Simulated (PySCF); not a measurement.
PySCF was given this input for the molecule Se(SH)(SMe), with its S–H bond stretched far beyond the equilibrium length:
```python
from pyscf import gto, scf, mcscf
import numpy

mol = gto.Mole()
mol.atom = '''
    Se   -0.044649    0.149876    0.832220
    S     0.471946    1.929556   -0.343182
    H     2.821010    1.976329    0.154828
    S     0.282191   -1.503694   -0.544128
    C    -1.274237   -1.534504   -1.495733
    H    -2.109785   -1.729276   -0.831069
    H    -1.168715   -2.340527   -2.213629
    H    -1.401189   -0.588278   -2.012905
'''
mol.basis = 'sto-3g'
mol.charge = 0
mol.spin = 0
mol.verbose = 3
mol.build()

mf = scf.RHF(mol)
mf.kernel()
mc = mcscf.CASSCF(mf, 7, 6)
mc.fix_spin_(ss=0.0)
mc.kernel()
occ = numpy.linalg.eigvalsh(mc.fcisolver.make_rdm1(mc.ci, mc.ncas, mc.nelecas))[::-1]
ss = mc.fcisolver.spin_square(mc.ci, mc.ncas, mc.nelecas)[0]
print('natural occupations', occ.round(4), ' <S^2>', round(ss, 4))
```

Question: Predict the total energy from CASSCF(6,7)/STO-3G in PySCF.

Answer: -3199.593781 Ha

Question: Estimate the number of basis functions that CASSCF(6,7)/STO-3G returns for this input.

Answer: 45

Question: Estimate the SCF-reference HOMO energy that CASSCF(6,7)/STO-3G returns for this input.

Answer: -6.00 eV

Question: Give the nuclear repulsion energy at the level CASSCF(6,7)/STO-3G.

Answer: 430.9420 Eh

Question: Give the SCF-reference HOMO-LUMO gap at the level CASSCF(6,7)/STO-3G.

Answer: 8.84 eV

Question: What is the computed SCF-reference Mulliken (on the basis functions themselves) charges in atom order (CASSCF(6,7)/STO-3G)?

Answer: Se1 -0.09, S2 0.08, H3 -0.06, S4 0.11, C5 -0.26, H6 0.08, H7 0.08, H8 0.07
